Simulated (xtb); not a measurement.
C₄H₆F₂, SMILES F[C@H]1CC[C@@H]1F. All values are semi-empirical tight-binding results from xtb (GFN2-xTB unless named), good for trends rather than for accurate numbers. Geometry optimised at GFN2-xTB. The structure was generated by enumeration; whether it is a known compound was not checked.

Computed properties:
The point group as xtb finds it comes out as C2 and the orbital gap is 11.58 eV. The dipole moment comes out as 2.69 D. The zero-point energy is 58.6 kcal/mol and the G − E(el) at 298.15 K (modified RRHO) is 40.6 kcal/mol. The static polarisability (D4 model) comes out as 47.4 bohr³, the solvation energy, GFN2-xTB/ALPB(water) is -3.4 kcal/mol and the solvation energy, GFN2-xTB/ALPB(chcl3) is -5.2 kcal/mol.

Give the IR lines (harmonic; lines under 4 % of the strongest left out, lines within 3 cm⁻¹ merged). (Estimate from the structure and the level; the computed values follow.)

ν (cm⁻¹): 287 (w), 312 (w), 494 (w), 815 (w), 850 (w), 956 (w), 1067 (vs), 1132 (m), 1188 (m), 1287 (m), 1320 (m), 1467 (w), 2972 (m), 3036 (m), 3043 (m) (against the strongest line: vs over 80 %, s over 45 %, m over 15 %, w over 4 %, vw less)
